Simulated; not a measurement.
The numbers below are computed, except where a source is named.
U3+, configuration [Rn] 5f3.

Code: a radial shooting solver on a logarithmic mesh with Libxc functionals. Model: Dirac Kohn-Sham, LDA (Slater exchange, Perdew-Wang correlation), spin-unpolarised, spherical densities, finite nucleus; open shells fill j = l - 1/2 first; Fermi nuclear charge, rms radius 5.8571 fm.

Energy parts (hartree):
part                       energy
total                 -28049.5011
kinetic                34285.6662
electron-nucleus      -72268.6620
Hartree                10397.1321
exchange-correlation    -463.6374

Orbitals (lengths in bohr, moments of r in powers of bohr; r(max) is where P^2 peaks):
orbital  occ.  eigenvalue (hartree)      <r>    r(max)   <1/r>      <r^2>
1s1/2       2             -4247.600  0.01367  0.008138   122.3  0.0002625
2s1/2       2             -794.0979  0.05659   0.04861   30.94   0.003865
2p1/2       2             -766.8197  0.04578   0.03465   30.94   0.002659
2p3/2       4             -626.3371  0.05600   0.04358   22.78   0.003823
3s1/2       2             -201.0570   0.1473    0.1372   11.26    0.02500
3p1/2       2             -188.4276   0.1383    0.1269   11.18    0.02243
3p3/2       4             -156.0673   0.1567    0.1446   9.026    0.02855
3d3/2       4             -135.6610   0.1351    0.1112   8.932    0.02142
3d5/2       6             -129.0873   0.1405    0.1159   8.497    0.02305
4s1/2       2             -51.79696   0.3204    0.3053   4.830     0.1160
4p1/2       2             -46.07009   0.3184    0.3010   4.725     0.1156
4p3/2       4             -37.62434   0.3551    0.3356   3.980     0.1433
4d3/2       4             -28.39137   0.3518    0.3232   3.802     0.1427
4d5/2       6             -26.83696   0.3628    0.3332   3.648     0.1515
4f5/2       6             -14.69192   0.3521    0.2831   3.382     0.1453
4f7/2       8             -14.28695   0.3575    0.2875   3.325     0.1497
5s1/2       2             -12.15329   0.6678    0.6342   2.146     0.4988
5p1/2       2              -9.91914   0.6945    0.6522   2.036     0.5418
5p3/2       4              -7.90986   0.7743    0.7246   1.758     0.6731
5d3/2       4              -4.62099   0.8685    0.7842   1.535     0.8572
5d5/2       6              -4.32355   0.8970    0.8082   1.477     0.9143
6s1/2       2              -2.58034    1.469     1.351  0.9070      2.407
6p1/2       2              -1.92861    1.632     1.472  0.8070      2.985
6p3/2       4              -1.58985    1.848     1.662  0.6972      3.824
5f5/2       3              -0.95899    1.402     1.053  0.9454      2.384
5f7/2       0              -0.92689    1.437     1.074  0.9223      2.506
6d3/2       0              -0.83987    2.497     2.169  0.5057      7.036
6d5/2       0              -0.80933    2.578     2.246  0.4883      7.494
7s1/2       0              -0.80324    3.251     3.037  0.3938      11.72

The highest occupied level is 5f5/2 at -26.095 eV. The density falls to 0.001 e/bohr^3 at r = 3.61 bohr. Summed over all electrons, <r^2> = 51.97 bohr^2, which gives a Langevin (diamagnetic) susceptibility term of -41.2 x 10^-6 cm^3/mol.

Run time: the run behind this took 0.2 s of wall time on one thread (processor not recorded).
